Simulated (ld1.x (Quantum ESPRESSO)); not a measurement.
# Configuration tests for uranium (U) (TM)

```
Element                 : uranium
Generator               : ld1.x (Quantum ESPRESSO) 7.5
Type                    : norm-conserving Troullier–Martins (Kleinman–Bylander form)
Functional              : PBEsol
Relativity              : scalar-relativistic
Frozen core             : [Xe] 4f14 5d10
Valence charge          : 14
Reference configuration : 5f3 6s2 6p6 6d1 7s0 7p0 (charge +2)
Partial waves           : 6s (bound): rc 1.40 bohr; 6p (bound): rc 2.75 bohr; 6d (bound): rc 3.50 bohr; 5f (bound): rc 1.30 bohr
Local potential         : all-electron potential smoothed inside 3.15 bohr (lloc = -2)
Core correction         : a·sin(br)/r model core inside 1.35 bohr
```

Energies are relative to the spin-unpolarised reference configuration 5f3 6s2 6p6 6d1 7s0 7p0; without spin polarisation the order of configurations can differ from experiment.

Give the all-electron excitation energy and the error of the potential for: 5f3 6s2 6p6 6d1 7s2 7p0; 5f3 6s2 6p6 6d1 7s1 7p0; 5f3 6s2 6p6 6d0 7s0 7p0; 5f3 6s2 6p6 6d2 7s1 7p0; 5f3 6s2 6p6 6d1 7s1.5 7p0; 5f3 6s2 6p6 6d1 7s1 7p1; 5f3 6s2 6p6 6d1 7s0 7p2.

```csv
valence configuration,charge,ΔE all-electron (eV),error AE − PS (meV)
5f3 6s2 6p6 6d1 7s2 7p0,0,-18.778,-920
5f3 6s2 6p6 6d1 7s1 7p0,+1,-12.033,-576
5f3 6s2 6p6 6d0 7s0 7p0,+3,18.113,-20
5f3 6s2 6p6 6d2 7s1 7p0,0,-16.790,-429
5f3 6s2 6p6 6d1 7s1.5 7p0,+0.5,-16.038,-773
5f3 6s2 6p6 6d1 7s1 7p1,0,-15.549,-545
5f3 6s2 6p6 6d1 7s0 7p2,0,-12.148,-126
```

Timing: the calculation behind this took 3.1 s (wall time) on one thread (processor not recorded).
